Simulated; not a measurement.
H5OSi2, charge +1, singlet, at a GFN2-xTB geometry (a state made from the parent by changing its charge); B3LYP/def2-TZVP.

The program was given this input:
Input:
```yaml
crystal:
  periodic: [false, false, false]
  atoms:
    - {symbol: Si, position_ang: [1.59954574, -0.37773229, 0.26099248]}
    - {symbol: O, position_ang: [0.11241871, -0.02797009, 0.01389976]}
    - {symbol: Si, position_ang: [-1.58822372, 0.37549154, -0.25789819]}
    - {symbol: H, position_ang: [2.06198035, -1.64827567, -0.25961381]}
    - {symbol: H, position_ang: [2.38253268, 0.59991640, 0.98929240]}
    - {symbol: H, position_ang: [-1.45781926, 1.76253056, -0.67935355]}
    - {symbol: H, position_ang: [-1.93563878, -0.59521692, -1.28506928]}
    - {symbol: H, position_ang: [-2.10891302, 0.13617688, 1.08022603]}
basis:
  gaussian:
    orbitals: def2-TZVP
hamiltonian:
  xc: b3lyp
total_charge: 1
output: {forces: true}
```

Task: Write the output that the program gives for this input, abridged.

Result: 
```
Functional definition: B3LYP
893 factors; their error is unknown
mean field evaluation 1: about -17865.5137 eV, gradient 9.4e1 eV
mean field evaluation 2: about -17781.8166 eV, gradient 1.9e2 eV
mean field evaluation 4: about -17879.7805 eV, gradient 4.4e0 eV
mean field evaluation 8: about -17879.8150 eV, gradient 4.1e-2 eV
mean field evaluation 16: about -17879.8689 eV, gradient 3.5e-5 eV
mean field -17879.86886677 eV, -657.0730614434 hartree, gradient 3.5e-5 eV, S^2 0.000000; 0 other end points of the search recorded, 0 dependent functions left out
the calculation of the forces begins
reference -17879.86915210 eV, -657.0730719291 hartree; 20, 20 occupied and 115, 115 virtual orbitals, 893 factors
Total energy: -17879.86915210 eV, -657.0730719291 hartree
Atom 0 at     1.599546    -0.377732     0.260992 Å, force    -0.742413     0.174369    -0.129167 eV/Å
Atom 1 at     0.112419    -0.027970     0.013900 Å, force    -0.187812     0.049393    -0.008508 eV/Å
Atom 2 at    -1.588224     0.375492    -0.257898 Å, force     1.284150    -0.311083     0.180058 eV/Å
Atom 3 at     2.061980    -1.648276    -0.259614 Å, force     0.300151    -0.252079    -0.044320 eV/Å
Atom 4 at     2.382533     0.599916     0.989292 Å, force     0.351569     0.097876     0.150478 eV/Å
Atom 5 at    -1.457819     1.762531    -0.679354 Å, force    -0.287954     0.246866    -0.099320 eV/Å
Atom 6 at    -1.935639    -0.595217    -1.285069 Å, force    -0.350652    -0.046549    -0.173792 eV/Å
Atom 7 at    -2.108913     0.136177     1.080226 Å, force    -0.367040     0.041207     0.124570 eV/Å
Dipole moment:     0.734159    -0.172059     0.123987 e Å
```
